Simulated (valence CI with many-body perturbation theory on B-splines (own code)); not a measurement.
**Energy levels of Ac⁵⁷⁺**

Computed by valence CI with perturbative core correlation (CI+MBPT): four valence electrons over a frozen Dirac-Fock core [Ar] 3d10, a basis of 11 s, 11 p, 10 d, 8 f, 5 g, 2 h functions for each j, with the one-electron correlation potential Σ1 (screened to all orders), the two-electron term Σ2, the three-electron term Σ3, Breit, model QED; selected single and double excitations, second order for the rest, scaled by the run's own slope (own B-spline code, finite nucleus).

No measured spectrum was set against this ion. As an estimate, large intervals hold to a few tenths of a per cent, small ones and those within an open d or f shell to about a per cent. Among the levels kept, up to 450 cm⁻¹ of a level comes from second order outside the variational space, and about a tenth of that is noise between levels of different J, which matters for small intervals.

Levels 136 to 180 of 182, with energies above the lowest level, (4s^2 4p1/2^2) J=0. "Leading %" is the weight of the configuration and term that name the level; weights of strongly mixed levels are sums over their largest components and can fall short. In the jj column 3d3/2^4 stands for four electrons in 3d with j = 3/2. Lifetimes count E1, E2, E3, M1 and M2 decay at the calculated energies, and are blank where another channel may lead or the interval is too uncertain; long ones can be off by a factor of two.

```tsv
No.	Configuration	Term	J	E (× 10³ cm⁻¹)	Leading %	g	Lifetime	Leading jj
136	4s 4p2 4f	3F°	3	9302.5	17	1.093	684 fs	4s 4p1/2 4p3/2 4f7/2 (60 %)
137	4s 4p2 4d	3F	3	9306.4	34	1.002	120 fs	4s 4p3/2^2 4d3/2 (95 %)
138	4s 4p2 4f	3P°	0	9315.7	58		1.33 ps	4s 4p1/2 4p3/2 4f5/2 (97 %)
139	4s 4p2 4d	3D	1	9316.8	61	0.860	121 fs	4s 4p3/2^2 4d3/2 (95 %)
140	4s 4p2 4f	3D°	2	9317.3	23	1.090	338 fs	4s 4p1/2 4p3/2 4f5/2 (51 %)
141	4s 4p2 4d	3F	2	9332.8	30	1.023	102 fs	4s 4p3/2^2 4d3/2 (92 %)
142	4s 4p2 4f	3P°	1	9340.5	16	1.164	216 fs	4s 4p1/2 4d3/2 4d5/2 (65 %)
143	4s 4p 4d2	5D°	4	9344.1	21	1.202	437 fs	4s 4p1/2 4p3/2 4f5/2 (43 %)
144	4s 4p2 4f	3G°	3	9346.4	54	0.979	395 fs	4s 4p1/2 4p3/2 4f5/2 (73 %)
145	4s 4p2 4f	3D°	2	9357.0	20	1.038	820 fs	4s 4p1/2 4p3/2 4f7/2 (71 %)
146	4s 4p2 4f	3H°	6	9366.5	61	1.223	2.63 ps	4s 4p1/2 4p3/2 4f7/2 (98 %)
147	4s 4p2 4f	3F°	4	9366.8	27	1.132	906 fs	4s 4p1/2 4p3/2 4f7/2 (69 %)
148	4s 4p2 4d	5F	5	9376.4	60	1.313	1.22 ps	4s 4p3/2^2 4d5/2 (99 %)
149	4s 4p2 4f	3G°	5	9392.9	45	1.181	1.82 ps	4s 4p1/2 4p3/2 4f7/2 (60 %)
150	4s 4p2 4f	3F°	2	9397.9	61	0.775	321 fs	4s 4p1/2 4p3/2 4f5/2 (89 %)
151	4s 4p2 4d	3F	4	9398.1	53	1.307	814 fs	4s 4p3/2^2 4d5/2 (96 %)
152	4s 4p2 4f	3F°	2	9414.5	33	0.961	363 fs	4s 4p1/2 4p3/2 4f5/2 (56 %)
153	4s 4p2 4f	3H°	4	9418.0	25	1.058	557 fs	4s 4p1/2 4p3/2 4f5/2 (48 %)
154	4s 4p2 4f	1F°	3	9421.4	45	1.059	1.26 ps	4s 4p1/2 4p3/2 4f7/2 (78 %)
155	4s 4p2 4f	3D°	1	9446.1	57	0.810	374 fs	4s 4p1/2 4p3/2 4f5/2 (81 %)
156	4s 4p2 4f	1D°	2	9468.6	46	0.975	1.13 ps	4s 4p1/2 4p3/2 4f7/2 (80 %)
157	4s 4p2 4f	3D°	3	9470.9	47	1.134	323 fs	4s 4p1/2 4p3/2 4f7/2 (50 %)
158	4s 4p2 4f	1P°	1	9490.0	46	0.905	1.26 ps	4s 4p1/2 4p3/2 4f7/2 (76 %)
159	4s 4p2 4f	1G°	4	9502.3	33	1.072	514 fs	4s 4p1/2 4p3/2 4f7/2 (73 %)
160	4s 4p2 4f	1H°	5	9510.4	35	1.086	514 fs	4s 4p1/2 4p3/2 4f7/2 (90 %)
161	4s 4p2 4f	3F°	4	9519.9	37	1.163	360 fs	4s 4p1/2 4p3/2 4f7/2 (87 %)
162	4s 4p2 4f	3G°	3	9520.8	17	1.060	327 fs	4s 4p1/2 4p3/2 4f7/2 (32 %)
163	4s 4p2 4d	3P	0	9524.8	60		476 fs	4s 4p3/2^2 4d5/2 (82 %)
164	4s 4p2 4f	3P°	2	9524.9	26	1.272	481 fs	4s 4p1/2 4p3/2 4f7/2 (65 %)
165	4s 4p2 4d	3P	1	9542.1	40	1.499	408 fs	4s 4p3/2^2 4d5/2 (97 %)
166	4s 4p2 4d	3D	3	9550.3	47	1.231	540 fs	4s 4p3/2^2 4d5/2 (96 %)
167	4s 4p2 4f	3F°	3	9553.7	24	1.140	365 fs	4s 4p1/2 4p3/2 4f7/2 (74 %)
168	4s 4p 4d2	3F°	4	9588.8	17	1.229	467 fs	4s 4p1/2 4d5/2^2 (64 %)
169	4s 4p 4d2	3D°	2	9614.3	14	1.254	579 fs	4s 4p1/2 4d5/2^2 (67 %)
170	4s 4p2 4d	3D	3	9615.8	72	1.274	300 fs	4s 4p3/2^2 4d5/2 (98 %)
171	4s 4p 4d2	5G°	5	9636.2	16	1.176	654 fs	4s 4p1/2 4d5/2^2 (72 %)
172	4s 4p2 4d	3F	4	9644.2	62	1.178	213 fs	4s 4p3/2^2 4d5/2 (98 %)
173	4s 4p2 4d	3D	2	9653.5	34	1.240	445 fs	4s 4p3/2^2 4d5/2 (94 %)
174	4s 4p 4d2	3F°	3	9675.7	21	1.176	563 fs	4s 4p1/2 4d5/2^2 (73 %)
175	4s 4p 4d2	3P°	0	9687.6	75		725 fs	4s 4p1/2 4d5/2^2 (96 %)
176	4s 4p2 4d	1D	2	9704.7	40	1.143	314 fs	4s 4p3/2^2 4d5/2 (97 %)
177	4s 4p 4d2	3F°	2	9715.8	23	1.067	629 fs	4s 4p1/2 4d5/2^2 (86 %)
178	4s 4p 4d2	3G°	4	9725.3	19	1.052	526 fs	4s 4p1/2 4d5/2^2 (76 %)
179	4s 4p2 4d	3D	3	9725.7	49	1.264	213 fs	4s 4p3/2^2 4d5/2 (95 %)
180	4s 4p 4d2	3P°	1	9732.1	28	1.166	560 fs	4s 4p1/2 4d5/2^2 (87 %)
```

Where two levels of one J and parity lie close, their mixing, g and order are uncertain.

Timing: the run behind this took 2.3 min (wall time) on one thread of Arm Neoverse V2. The host was shared with other jobs.
